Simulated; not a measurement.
Consider the redistribution: `[OH][Sn][F]` + `[CH3][Sc]([Cl])[Cl]` → `[CH3][Sn][F]` + `[OH][Sc]([Cl])[Cl]`.

Gas-phase electronic energies from the program, PBE0-D4/def2-TZVP geometries. CCSD(T)/CBS is the MP2 limit (def2-TZVPP, def2-QZVPP) plus CCSD(T) − MP2 in def2-TZVPP, frozen cores. Functionals use def2-TZVPP. Elements past krypton have def2 core potentials. For Sc, Sn outer-core shells are correlated without core-valence functions, which leaves a few kJ/mol of doubt a bond. Scalar relativity is left out up to krypton. One conformer a species, not always the lowest.

`[OH][Sn][F]`:

Cartesian coordinates in Å:
```
O -0.502 -0.751 -0.277
Sn 0.812 0.423 0.602
F 0.142 2.013 -0.271
H -0.453 -1.685 -0.054
```

`[CH3][Sc]([Cl])[Cl]`:

Z-matrix (Å, degrees):
```
C
Sc 1 2.140
H 1 1.096 2 111.7
H 1 1.096 2 112.1 3 122.0
H 1 1.099 2 110.2 3 -118.7
Cl 2 2.292 1 116.0 3 -146.4
Cl 2 2.292 1 115.7 3 34.4
```

`[CH3][Sn][F]`:

Z-matrix (Å, degrees):
```
C
Sn 1 2.175
H 1 1.094 2 108.8
H 1 1.094 2 108.9 3 116.6
H 1 1.092 2 113.1 3 -121.6
F 2 1.952 1 92.9 3 -59.7
```

`[OH][Sc]([Cl])[Cl]`:

Cartesian coordinates in Å:
```
O 0.060 -1.225 -0.575
Sc -0.019 0.426 0.200
Cl -1.741 1.843 -0.347
Cl 1.603 1.042 1.703
H 0.098 -2.087 -0.982
```

| level | ΔE (kcal/mol) | difference from CCSD(T)/CBS |
| --- | --- | --- |
| PBE-D4 | -22.0 | 0.5 |
| BHLYP-D4 | -24.4 | -1.9 |
| CAM-B3LYP-D4 | -23.9 | -1.4 |
| BLYP | -21.7 | 0.8 |
| BHLYP | -24.2 | -1.7 |
| HF/def2-SVP | -30.5 | -8.0 |
| CCSD/def2-SVP | -30.6 | -8.1 |
| CCSD/def2-TZVPP | -25.0 | -2.5 |
| CCSD(T)/def2-TZVPP | -24.8 | -2.3 |
| HF/CBS(def2) | -25.1 | -2.6 |
| CCSD(T)/CBS | -22.5 | 0 |

Largest T1 diagnostic among the species: 0.018.

From PBE to PBE0 (25 % exact exchange), in def2-TZVPP and without D4, ΔE moves by −1.2 kcal/mol. In def2-TZVPP, CCSD(T) changes the Hartree–Fock value by +0.9 kcal/mol (the triples alone add +0.2 kcal/mol) and MP2 changes it by +0.9 kcal/mol.

CCSD(T)/CBS has its own doubt, a few kJ/mol and more with outer-core shells, so smaller differences from it don't rank the levels.

Wall times of runs on species here (4 to 7 atoms): PBE-D4/def2-TZVPP single point (4 runs), 0.65 to 2.3 s each on 2 to 4 threads; BHLYP-D4/def2-TZVPP single point (4 runs), 0.7 to 3 s each on 2 to 4 threads; CAM-B3LYP-D4/def2-TZVPP single point (4 runs), 0.8 to 3.4 s each on 2 to 4 threads; MP2/def2-QZVPP single point (3 runs), 3.2 to 11 s each on 2 to 4 threads; CCSD(T)/def2-TZVPP single point (4 runs), 9 to 82 s each on 2 to 4 threads; CCSD(T)/def2-QZVPP single point, 86 s on 4 threads. The processor was Arm Neoverse V2 (where recorded). Some hosts were shared, so the times are rough. The program was a development build.
